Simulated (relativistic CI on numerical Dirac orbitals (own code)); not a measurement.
Radial Dirac CI calculation of Cu+.

Command:

```sh
python run_levels.py task.json out
```

Input:

```
atom Cu  Z=29  charge=1  electrons=28
nucleus A=63  rms_radius_fm=3.8823
hamiltonian dirac-coulomb  breit=on  qed=on  c_scale=1
orbitals kli  potential=per-configuration
slater_scale 1
correlation none
mixing on
grid step=0.03 r_max=51.4
scf mixing=0.4 start=green max_iterations=150 tolerance=2e-08 node_fill=0.05
configurations
  [Ar] 3d10
end
```

Output:

```
SCF 1: [Ar] 3d10
 iter      energy (Ha)   residual   last orbital (Ha)
    1     -1643.950679   1.82e+00     -2.78978
    2     -1653.016906   2.91e-01     -1.07053
    3     -1653.157844   9.43e-02     -0.82650
    4     -1653.175791   1.16e-01     -0.86056
    5     -1653.203743   2.65e-03     -0.78459
    6     -1653.203630   1.13e-03     -0.78303
    7     -1653.203679   4.62e-04     -0.78323
    8     -1653.203719   1.22e-04     -0.78360
    9     -1653.203712   1.49e-05     -0.78353
   10     -1653.203711   1.09e-06     -0.78352
   11     -1653.203711   1.28e-07     -0.78352
   12     -1653.203711   2.56e-09     -0.78352
orbital energies (Ha): 2s -39.5185  2p1/2 -34.6753  2p3/2 -33.9235  3s -4.8365  3p1/2 -3.3323  3p3/2 -3.2398  3d3/2 -0.7935  3d5/2 -0.7835
configuration averages (Ha): Dirac-Coulomb, Breit, QED
  3d10                         -1653.203711    0.677024    0.455017
levels: no., configuration, term, J, E (cm-1), weight
   1 3d10                   1S   0                0.0  1.00
lowest total energy -1652.071670 Ha
end: converged
```

Against the reference input this run has: grid step 0.03. The reference run ends at -1652.071834 Ha with Breit and QED terms.
